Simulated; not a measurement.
Someone proposes this structure and relaxes it. Zn(Et)(OH) (intended: SMILES C[CH2][Zn][OH]), reference geometry (rough xTB geometry).

```xyz
10

Zn     1.0461     0.6467     0.8967
C      0.3554    -0.6655    -0.4662
C     -0.9987    -0.2797    -1.0492
H      0.2617    -1.6218     0.0485
H      1.0632    -0.8088    -1.2785
H     -0.9467     0.6588    -1.5970
H     -1.7579    -0.1883    -0.2723
H     -1.3299    -1.0546    -1.7457
O      0.9046     1.3324     2.4868
H      1.4022     1.9808     2.9769
```
Charge 0, spin multiplicity 1.

**Question.** Describe the outcome of relaxing it with PBE0/def2-TZVP, restricted.

**Answer.** After 17 energy evaluations the energy has fallen by 27.52 kJ/mol and the intended bonds are there. The end point (C1): minimum.

Final geometry:
```xyz
10

Zn     0.7482     0.4016     1.1694
C      0.2863    -0.6793    -0.3675
C     -1.0029    -0.2868    -1.0862
H      0.2285    -1.7177    -0.0245
H      1.1332    -0.6424    -1.0603
H     -0.9623     0.7350    -1.4719
H     -1.8734    -0.3458    -0.4282
H     -1.2005    -0.9441    -1.9396
O      1.1381     1.3004     2.6582
H      1.5046     2.1790     2.5505
```

Bonds are judged by distance (1.2 times the sum of covalent radii, 1.32 for bridging hydrogen, 1.5 where pieces are held stiffly; atoms across a flat four-ring of two O, N, S or halogen bridges, and doubly bridged s-block atoms, are not joined).
